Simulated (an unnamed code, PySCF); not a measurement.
C₃F₅ (SMILES F[C](F)C(F)=C(F)F), doublet, at a GFN2-xTB geometry (in this run its highest filled SCF level lies above zero, so its values depend strongly on the basis, on diffuse functions most of all). Base run: BLYP/STO-3G run with PySCF.

Geometry (Å):
```xyz
8

F      2.3111    -0.6063     0.4480
C      1.2166    -0.1927    -0.1574
F      1.4352     0.1664    -1.4091
C     -0.0223    -0.1400     0.4491
F     -0.0859    -0.5391     1.7291
C     -1.2023     0.2821    -0.1296
F     -1.2967     0.7026    -1.3777
F     -2.3583     0.3102     0.5017
```
Charge 0, spin multiplicity 2.
Orbitals are unrestricted.
All else is at PySCF's defaults.

The same geometry, method and basis name were run in the unnamed code and PySCF, at each program's defaults and at the settings that a row names. The base is PySCF at its defaults. Differences at the defaults can come from grids, fitting, cores and function types together.

```csv
code and settings,ΔE vs base (mEh),basis functions,E (Eh),SCF cycles,dipole (D)
"PySCF, defaults (exact integrals, its default grid, spherical functions)",0.000,40,-604.56768,10,0.29
"unnamed code, defaults (factorised integrals, its default grid, spherical functions)",-0.024,40,-604.56770,-,-
"PySCF, density fitting with def2-universal-jkfit",-3.078,40,-604.57076,10,0.29
"PySCF, fine grid",-0.021,40,-604.56770,10,0.29
"unnamed code, high accuracy",-0.022,40,-604.56770,-,-
```

Open shells are given as the SCF converged; they aren't shown to be the lowest states, and a large step between rows can be another state.
